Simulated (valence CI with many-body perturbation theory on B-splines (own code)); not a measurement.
**Hyperfine factors and g values of Es⁸⁴⁺**

Computed by relativistic CI+MBPT: five valence electrons over a frozen Dirac-Fock core [Ne], a basis of 9 s, 9 p, 8 d, 6 f, 3 g, 1 h functions for each j, with the one-electron correlation potential Σ1, the two-electron term Σ2, the three-electron term Σ3, Breit, model QED; selected CI, second order for the rest (own B-spline code, finite nucleus).

No measured spectrum was set against this ion. As an estimate, large intervals hold to a few tenths of a per cent, small ones and those within an open d or f shell to about a per cent. Among the levels kept, up to 620 cm⁻¹ of a level comes from second order outside the variational space, and about a tenth of that is noise between levels of different J, which matters for small intervals.

A/g_I is the dipole constant over the nuclear g factor μ/I (μ in nuclear magnetons, uniformly magnetised nucleus), B/Q the quadrupole constant per barn. Both hold the static response of the core; the bare values leave it out. Large factors of s and p1/2 electrons are usually good to 5 to 10 %; those of open d and f shells near neutrality can be off by tens of per cent, and small factors of p3/2, d and f electrons come from cancelling terms and can be off by a factor of two or in sign, in half-filled shells by more. B is blank for J = 1/2, where it vanishes, and for nearly pure S terms. Energies count from the lowest level.

Levels are named by their leading jj configuration (3d3/2^4 stands for four electrons in 3d with j = 3/2), which in mixed levels can hold well under half, so a name can repeat and another be missing. Letters in brackets count levels of one name in rising energy.

```tsv
Level	E (Ry)	g	A/g_I (MHz)	A/g_I bare	B/Q (MHz/b)	B/Q bare
(3s^2 3p1/2^2 3p3/2) J=3/2	0.00	1.314	593000	589000	1280000	1270000
(3s^2 3p1/2^2 3d3/2) J=3/2	24.67	0.770	322000	334000	235000	240000
(3s^2 3p1/2^2 3d5/2) J=5/2	49.01	1.178	121000	128000	213000	216000
(3s^2 3p1/2 3p3/2^2) J=3/2	109.78	1.444	-1370000	-1350000	42000	41500
(3s^2 3p1/2 3p3/2^2) J=5/2	110.91	1.172	2580000	2540000	-2120	-2090
(3s^2 3p1/2 3p3/2^2) J=1/2	112.61	0.627	1.05e+07	1.03e+07		
(3s 3p1/2^2 3p3/2^2) J=5/2	130.80	1.424	5720000	5630000	135000	133000
(3s^2 3p1/2 3p3/2 3d3/2) J=3/2 [a]	133.06	1.089	-2740000	-2680000	-160000	-157000
(3s 3p1/2^2 3p3/2^2) J=1/2	133.88	1.521	2.13e+07	2.10e+07		
(3s^2 3p1/2 3p3/2 3d3/2) J=5/2 [a]	134.00	0.956	1920000	1900000	-86100	-81800
(3s^2 3p1/2 3p3/2 3d3/2) J=1/2 [a]	134.53	0.627	5430000	5360000		
(3s^2 3p1/2 3p3/2 3d3/2) J=3/2 [b]	134.73	0.932	1720000	1710000	-619000	-614000
(3s^2 3p1/2 3p3/2 3d3/2) J=7/2	135.20	0.991	1890000	1870000	1500000	1500000
(3s^2 3p1/2 3p3/2 3d3/2) J=5/2 [b]	138.74	1.127	-142000	-130000	1350000	1340000
(3s^2 3p1/2 3p3/2 3d3/2) J=1/2 [b]	140.31	1.662	8580000	8430000		
(3s^2 3p1/2 3p3/2 3d3/2) J=3/2 [c]	140.78	1.188	-1600000	-1570000	55900	53100
(3s 3p1/2^2 3p3/2 3d3/2) J=5/2 [a]	155.12	1.220	4710000	4630000	395000	390000
(3s 3p1/2^2 3p3/2 3d3/2) J=3/2 [a]	155.30	1.190	1480000	1460000	61300	57000
(3s 3p1/2^2 3p3/2 3d3/2) J=1/2 [a]	155.65	2.234	1.41e+07	1.38e+07		
(3s 3p1/2^2 3p3/2 3d3/2) J=7/2	156.35	1.193	4340000	4280000	1490000	1480000
(3s^2 3p1/2 3p3/2 3d5/2) J=7/2 [a]	156.85	1.291	-826000	-806000	1400000	1390000
(3s 3p1/2^2 3p3/2 3d3/2) J=3/2 [b]	157.95	1.010	2950000	2910000	-612000	-605000
(3s^2 3p1/2 3p3/2 3d5/2) J=9/2	158.12	1.162	1430000	1420000	1490000	1480000
(3s^2 3p1/2 3d3/2^2) J=5/2	158.28	0.801	93200	107000	458000	456000
(3s^2 3p1/2 3p3/2 3d5/2) J=3/2 [a]	158.35	1.302	-1880000	-1840000	-509000	-502000
(3s^2 3p1/2 3p3/2 3d5/2) J=5/2 [a]	158.72	1.089	2000000	1980000	-926000	-914000
(3s 3p1/2^2 3p3/2 3d3/2) J=1/2 [b]	159.39	0.537	5330000	5250000		
(3s^2 3p1/2 3p3/2 3d5/2) J=5/2 [b]	160.36	1.284	-894000	-873000	-47000	-44500
(3s^2 3p1/2 3p3/2 3d5/2) J=7/2 [b]	160.78	1.124	1720000	1700000	-118000	-114000
(3s 3p1/2^2 3p3/2 3d3/2) J=5/2 [b]	161.12	0.856	-9870	4580	524000	524000
(3s^2 3p1/2 3p3/2 3d5/2) J=3/2 [b]	161.74	0.927	3300000	3260000	123000	123000
(3s^2 3p1/2 3p3/2 3d5/2) J=1/2	162.01	1.215	-3500000	-3440000		
(3s^2 3p1/2 3d3/2^2) J=1/2	165.38	0.625	1.01e+07	9990000		
(3s^2 3p1/2 3d3/2^2) J=3/2	165.99	0.804	-1640000	-1600000	-119000	-118000
(3s 3p1/2^2 3p3/2 3d5/2) J=9/2	177.81	1.314	3360000	3310000	1490000	1480000
(3s 3p1/2^2 3p3/2 3d5/2) J=5/2	179.76	1.344	5190000	5110000	-716000	-708000
(3s 3p1/2^2 3p3/2 3d5/2) J=7/2 [a]	180.47	1.259	2170000	2150000	607000	605000
(3s 3p1/2^2 3d3/2^2) J=3/2	180.62	0.496	-5170000	-5070000	4070	4380
(3s 3p1/2^2 3p3/2 3d5/2) J=3/2 [a]	180.94	1.102	-3450000	-3380000	-712000	-705000
(3s 3p1/2^2 3d3/2^2) J=5/2	181.74	1.024	5790000	5700000	202	77.0
```

Timing: the run behind this took 2.6 min of wall time on one thread of Arm Neoverse V2. The host was shared with other jobs.
